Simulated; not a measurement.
Ru(ring)2: PBE0-D4/def2-SVP single points on relaxed structures, gas phase. Core potentials for Ru, no spin–orbit coupling. Binding counts from free atoms in the multiplicity of their measured ground term, without zero-point energy. Singlets are spin-restricted. Names give formal oxidation states. A dash marks a value that wasn't run or was left out as unsound. The structures are stationary points that may keep the symmetry of their start. Remarks come from the PBE and PBE0 runs and from stability tests at other levels; not every state was tested. HOMO above LUMO (over both spins in singlets and doublets, within one spin in higher multiplets; at PBE or PBE0), or a gap under 0.15 eV within one spin, warns that the state may not be the lowest or that an electron is smeared out.

| species | atoms | state | geometry | HOMO (eV) | LUMO (eV) | gap (eV) | vertical IE (eV) | binding per atom (eV) | lowest of the spins relaxed | point group (within 0.1 Å) | remarks |
| --- | --- | --- | --- | --- | --- | --- | --- | --- | --- | --- | --- |
| Ru(P5)2 (P10Ru) | 11 | singlet | PBE0-D4/def2-SVP | -6.83 | -2.82 | 4.00 | 8.32 | 3.50 | singlet, of singlet/triplet | – | gap within one spin near zero at PBE or PBE0 (+1 doublet), HOMO above LUMO (+1 doublet) |
| Ru(C5H4NH2)2 (C10H12N2Ru) | 25 | singlet | PBE-D4/def2-SVP | -5.06 | 0.94 | 6.00 | 6.35 | 4.87 | singlet, of singlet/triplet | C2h | gap within one spin near zero at PBE or PBE0 (+1 doublet) |
| Ru(C5H4SiH3)2 (C10H14RuSi2) | 27 | singlet | PBE-D4/def2-SVP | -6.28 | 0.00 | 6.29 | 7.52 | 4.63 | singlet, of singlet/triplet | C2 | – |
| Ru(C5H4vinyl)2 (C14H14Ru) | 29 | singlet | PBE0-D4/def2-SVP | -5.93 | -0.40 | 5.53 | 7.13 | 5.06 | singlet, of singlet/triplet | C2 | restricted SCF unstable in HF, gap within one spin near zero at PBE or PBE0 (+1 doublet) |
| Ru(C5H4COMe)2 (C14H14O2Ru) | 31 | singlet | PBE-D4/def2-SVP | -6.62 | -1.23 | 5.39 | – | 5.08 | – | C2 | – |

The gap (eV) runs from 4.00 (Ru(P5)2) to 6.29 (Ru(C5H4SiH3)2). The vertical IE (eV) runs from 6.35 (Ru(C5H4NH2)2) to 8.32 (Ru(P5)2).

Cost: 23 of the runs behind this (inputs of 11 to 31 atoms) took 3.9 s to 3.4 min of wall time each (median 36 s), on 2 to 4 threads of various AMD EPYC, Arm Neoverse and Intel Xeon processors, plus one NVIDIA H100 GPU for 3 of the runs. Among them: PBE-D4/def2-SVP relaxation (3 runs, 25 to 31 atoms), 26 to 46 s each on 2 to 4 threads, plus one NVIDIA H100 GPU for one of the runs; PBE0-D4/def2-SVP relaxation (2 runs, 11 to 29 atoms), 2.3 min each on 4 threads. The times give a sense of scale, and aren't a controlled comparison. The hosts and some GPUs were shared with other jobs. The program was a development build.
